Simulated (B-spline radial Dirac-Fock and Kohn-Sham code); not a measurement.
Lr³⁰⁺: scattering cross sections and density moments

System: Lr³⁰⁺, configuration [Xe] 4f14 5d5.

Input file task.json (cfg lists n, l and occupation; rrms is the nuclear radius in fm):

```json
{"items": [{
  "Z": 103,
  "q": 30,
  "cfg": [[1, 0, 2], [2, 0, 2], [2, 1, 6], [3, 0, 2], [3, 1, 6], [3, 2, 10], [4, 0, 2], [4, 1, 6], [4, 2, 10], [4, 3, 14], [5, 0, 2], [5, 1, 6], [5, 2, 5]],
  "A": 266,
  "rrms": 5.9465,
  "do": ["scatter"],
  "s": [0.0, 0.08, 0.09, 0.1, 0.12, 0.15, 0.17, 0.2, 0.24, 0.28, 0.33, 0.39, 0.46, 0.54, 0.64, 0.75, 0.89, 1.05, 1.23, 1.45, 1.71, 2.02, 2.38],
  "pz": [0, 0.1, 0.2, 0.3, 0.4, 0.5, 0.6, 0.8, 1.0, 1.2, 1.4, 1.6, 1.8, 2.0, 2.5, 3.0, 4.0, 5.0, 7.0, 10.0, 15.0, 20.0, 30.0, 40.0, 60.0, 100.0],
  "hv_scatter": [1000, 2000, 8047.8, 17479.3, 20000, 30000, 50000, 100000]
}]}
```

Launch: `python xray_run.py task.json out`

Level of theory: relativistic Hartree-Fock (Dirac-Fock) wave functions, averaged over the configuration; a radial B-spline solver.

| Quantity | Value |
| --- | --- |
| Sum of ⟨r⟩ | 19.33 bohr |
| Sum of ⟨r²⟩ | 8.271 bohr² |
| Sum of ⟨1/r⟩ | 944.26 per bohr |
| Langevin diamagnetic susceptibility | -6.55 × 10⁻⁶ cm³/mol |
| Lamb shielding (α²/3)Σ⟨1/r⟩ | 16760 ppm |

Coherent scattering is the Thomson cross section weighted by f₀², without anomalous dispersion; incoherent scattering is Klein-Nishina weighted by S. The Lamb formula is the non-relativistic shielding expression. Electron correlation is left out. A dash stands where the photon energy is too low for the impulse approximation behind that column.

```csv
hν (keV),coherent (b),incoherent (b),incoherent per electron (b)
1,3526,–,–
2,3470,–,–
8.0478,2637,4.719,0.0646
17.4793,1457,11.69,0.160
20,1263,13.16,0.180
30,772.2,17.64,0.242
50,383.6,23.03,0.315
100,129.5,26.91,0.369
```

Values without a named source are computed, but for edge energies of neutral atoms, which are taken from tables.
